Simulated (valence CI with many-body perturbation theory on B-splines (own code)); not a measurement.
## At LXXIII: calculated level list

Method: configuration interaction combined with many-body perturbation theory (CI+MBPT): three valence electrons over a frozen Dirac-Fock core [Ne], a basis of 9 s, 9 p, 8 d, 6 f, 3 g, 1 h functions for each j, with the one-electron correlation potential Σ1 (screened to all orders), the two-electron term Σ2, the three-electron term Σ3, Breit, model QED; selected single and double excitations, second order for the rest, scaled by the run's own slope (own B-spline code, finite nucleus).

No measured spectrum was set against this ion. As an estimate, large intervals hold to a few tenths of a per cent, small ones and those within an open d or f shell to about a per cent.

Levels 1 to 33 of 33, with energies above the lowest level, (3s^2 3p1/2) J=1/2. "Leading %" is the weight of the configuration and term that name the level; weights of strongly mixed levels are sums over their largest components and can fall short, so below about 35 % the name and the second component can differ from the true leading terms, or belong to a minority configuration. In the jj column 3d3/2^4 stands for four electrons in 3d with j = 3/2. Lifetimes count E1, E2, E3, M1 and M2 decay at the calculated energies, and are blank where another channel may lead or the interval is too uncertain; long ones can be off by a factor of two.

```
No.  Configuration  Term    J  E (Ry)  Leading %      g  Lifetime              Leading jj
  1         3s2 3p   2P°  1/2    0.00        100  0.640                3s^2 3p1/2 (100 %)
  2         3s 3p2    4P  1/2   15.54         49  2.053   17.2 ps      3s 3p1/2^2 (100 %)
  3         3s2 3p   2P°  3/2   52.26         99  1.315    259 ps       3s^2 3p3/2 (99 %)
  4         3s 3p2    4P  3/2   65.03         87  1.608   18.5 ps   3s 3p1/2 3p3/2 (99 %)
  5         3s 3p2    2D  5/2   66.67         63  1.322   45.7 ps   3s 3p1/2 3p3/2 (99 %)
  6         3s 3p2    2D  3/2   68.33         43  0.969    463 fs   3s 3p1/2 3p3/2 (76 %)
  7         3s 3p2    2P  1/2   69.35         68  1.282    103 fs   3s 3p1/2 3p3/2 (99 %)
  8         3s2 3d    2D  3/2   72.96         75  0.831   76.7 fs       3s^2 3d3/2 (75 %)
  9       3s 3p 3d   4F°  3/2   83.16         47  0.791   2.89 ps   3s 3p1/2 3d3/2 (72 %)
 10         3s2 3d    2D  5/2   83.45         98  1.186   1.76 ps       3s^2 3d5/2 (98 %)
 11       3s 3p 3d   4F°  3/2   84.39         30  0.984    693 fs    3p1/2^2 3p3/2 (54 %)
 12       3s 3p 3d   4F°  5/2   85.11         39  1.006   24.9 ps   3s 3p1/2 3d3/2 (99 %)
 13       3s 3p 3d   4D°  1/2   87.51         55  0.408    132 fs  3s 3p1/2 3d3/2 (100 %)
 14       3s 3p 3d   4D°  3/2   88.34         27  1.264   80.2 fs   3s 3p1/2 3d3/2 (82 %)
 15       3s 3p 3d   4P°  5/2   96.55         38  1.345   1.83 ps  3s 3p1/2 3d5/2 (100 %)
 16       3s 3p 3d   4F°  7/2   97.89         39  1.226   2.25 ps   3s 3p1/2 3d5/2 (99 %)
 17       3s 3p 3d   2F°  5/2   98.77         50  1.030   1.99 ps   3s 3p1/2 3d5/2 (99 %)
 18       3s 3p 3d   2P°  3/2   99.10         38  1.111    843 fs   3s 3p1/2 3d5/2 (96 %)
 19         3p2 3d    2D  3/2  102.29         42  0.774   4.74 ps    3p1/2^2 3d3/2 (99 %)
 20         3p2 3d    2D  5/2  115.15         35  1.185   1.70 ps    3p1/2^2 3d5/2 (99 %)
 21         3s 3p2    4P  5/2  118.26         63  1.434    430 fs       3s 3p3/2^2 (99 %)
 22         3s 3p2    2S  1/2  121.58         67  1.939    143 fs       3s 3p3/2^2 (99 %)
 23         3s 3p2    2P  3/2  122.20         59  1.185   70.2 fs       3s 3p3/2^2 (99 %)
 24            3p3   2D°  5/2  134.99         59  1.182    265 fs    3p1/2 3p3/2^2 (59 %)
 25            3p3   4S°  3/2  135.60         48  1.424   98.8 fs    3p1/2 3p3/2^2 (88 %)
 26            3p3   2P°  1/2  137.04         61  1.119    127 fs    3p1/2 3p3/2^2 (61 %)
 27       3s 3p 3d   4D°  3/2  137.40         42  1.259    120 fs   3s 3p3/2 3d3/2 (94 %)
 28       3s 3p 3d   4P°  1/2  137.62         58  1.699    163 fs   3s 3p3/2 3d3/2 (79 %)
 29       3s 3p 3d   4D°  5/2  138.01         31  1.179   91.6 fs   3s 3p3/2 3d3/2 (72 %)
 30       3s 3p 3d   2F°  7/2  138.02         43  1.205    185 fs   3s 3p3/2 3d3/2 (98 %)
 31       3s 3p 3d   2D°  3/2  140.64         58  0.990   64.3 fs   3s 3p3/2 3d3/2 (92 %)
 32       3s 3p 3d   2F°  5/2  141.61         61  0.973   55.4 fs   3s 3p3/2 3d3/2 (87 %)
 33       3s 3p 3d   2P°  1/2  142.21         58  0.612   50.4 fs   3s 3p3/2 3d3/2 (82 %)
```

The ionisation energy to 3s2 1S_0 of the next ion comes out as 9498 eV (NIST: 9500 ± 70 eV (theoretical)). All 33 levels together are meant to be complete up to 146.26 Ry.

Time and hardware: the run behind this needed 18 s (wall time) on one thread of Arm Neoverse V1. The host was shared with other jobs, which can slow a run.
